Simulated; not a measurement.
Question: Charge is removed step by step from the 4d5/2 level of neutral xenon, starting from [Kr] 4d(3/2: 4, 5/2: 6) 5s2 5p6. Calculated with a radial shooting solver on a logarithmic mesh with Libxc functionals: Dirac Kohn-Sham, PBE, spin-unpolarised, spherical densities, finite nucleus; Fermi nuclear charge, rms radius 4.7859 fm. At the starting occupation the eigenvalue is -58.506 eV. Estimate the energy to remove one whole electron from this level, the eigenvalue at the end, and how far E(n) bends from a straight line.

Answer: Delta-SCF 66.822 eV; final eigenvalue -75.461 eV; the deviation from the straight line is -2.121 eV at 0.5 electron removed, the largest on the grid computed. Slater's transition state (half an electron removed) gives 66.742 eV. Integrating minus the eigenvalue over the occupation (Janak's theorem) gives 66.822 eV. The mean slope of the eigenvalue, de/dn, is 17.0 eV per electron.

Timing: 5 timed runs behind this took 0.15 to 0.17 s of wall time each (median 0.15 s), on one thread of Arm Neoverse N1. The hosts were shared, so the times are rough.
